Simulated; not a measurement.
Input (CCSD(T)/cc-pwCVTZ):
A basis named .json is the Basis Set Exchange file of that set.

Input:
```yaml
crystal:
  periodic: [false, false, false]
  atoms:
    - {symbol: Si, position_ang: [0.39538432, -0.15858904, 0.00186846]}
    - {symbol: O, position_ang: [0.52764660, 1.36735556, 0.00686924]}
    - {symbol: O, position_ang: [-0.99138382, -1.02312004, -0.00862222]}
    - {symbol: H, position_ang: [-1.82548265, -0.53363761, -0.01213457]}
basis:
  gaussian:
    orbitals: cc-pwCVTZ.json
magnetization: {spin_polarized: true, initial_magnetization: 1}
correlation: {method: ccsd_t, electrons: outside_noble_gas}
```

End of the output:

```
coupled cluster: 1.78 GiB planned
cycle   1  -15.82396751 eV  change    -1.6e0 eV  update   2.7e-2
cycle   2  -15.88502716 eV  change   -6.1e-2 eV  update   7.2e-3
cycle   3  -15.88105455 eV  change    4.0e-3 eV  update   4.4e-3
cycle   4  -15.88229498 eV  change   -1.2e-3 eV  update   2.3e-3
cycle   5  -15.88317882 eV  change   -8.8e-4 eV  update   1.6e-3
cycle   6  -15.88419909 eV  change   -1.0e-3 eV  update   8.8e-4
cycle   7  -15.88421161 eV  change   -1.3e-5 eV  update   4.7e-4
cycle   8  -15.88438476 eV  change   -1.7e-4 eV  update   2.2e-4
cycle   9  -15.88422970 eV  change    1.6e-4 eV  update   1.1e-4
cycle  10  -15.88418967 eV  change    4.0e-5 eV  update   5.1e-5
cycle  11  -15.88424016 eV  change   -5.0e-5 eV  update   2.7e-5
cycle  12  -15.88422751 eV  change    1.3e-5 eV  update   1.2e-5
perturbative correction -0.72195456 eV, -0.0265313406 hartree
Total energy: -11971.55317497 eV, -439.9464645698 hartree
```

It need not be the lowest isomer of its formula.
